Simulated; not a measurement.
Reaction (substitution at a C–C bond): `CC1(F)C=C1[SiH3]` + `[NH2][ZnH]` → `C[NH][ZnH]` + `FC1C=C1[SiH3]`

Calculated with an electronic-structure code (gas phase, PBE0-D4/def2-TZVP geometries, no zero-point term in ΔE). CCSD(T)/CBS adds triple-zeta CCSD(T) − MP2 to the extrapolated MP2 energy (def2 sets, frozen cores). Functionals use def2-TZVPP. B3LYP here is the variant with VWN-RPA as its local correlation; programs differ in this. Scalar relativity is left out up to krypton.

Problem. Is it downhill or uphill in electronic energy at CCSD(T)/CBS, and by how much? (Estimate.)

Solution. The calculation gave: Uphill: ΔE = +67.9 kJ/mol.

Problem. What do these levels give: PBE-D4, r2SCAN-D4, PBE0-D4, B3LYP-D4, r2SCAN, SCS-MP2/def2-QZVPP? (An estimate is asked.)

Solution. The calculation gave: PBE-D4 62.7, r2SCAN-D4 66.7, PBE0-D4 64.2, B3LYP-D4 61.8, r2SCAN 65.9, SCS-MP2/def2-QZVPP 66.5 kJ/mol.

Largest T1 diagnostic among the species: 0.016.

The D4 term adds +3.0 kJ/mol with B3LYP and +1.9 kJ/mol with PBE0; it sums over pairs of atoms, weighted by their polarisabilities, and B3LYP, whose exchange is more repulsive, gets the larger term. In def2-TZVPP, CCSD(T) changes the Hartree–Fock value by +6.9 kJ/mol (the triples alone add +1.1 kJ/mol) and MP2 changes it by +10.6 kJ/mol.

Wall-clock times of runs on species here (5 to 13 atoms): PBE-D4/def2-TZVPP single point (4 runs), 1.3 to 3.8 s each on 2 to 4 threads; CCSD(T)/def2-TZVPP single point (2 runs), 1.7 to 7.9 min each on 4 threads. They ran on various Arm Neoverse and Intel Xeon processors (where recorded). Some hosts were shared, so the times are rough. The program was a development build.
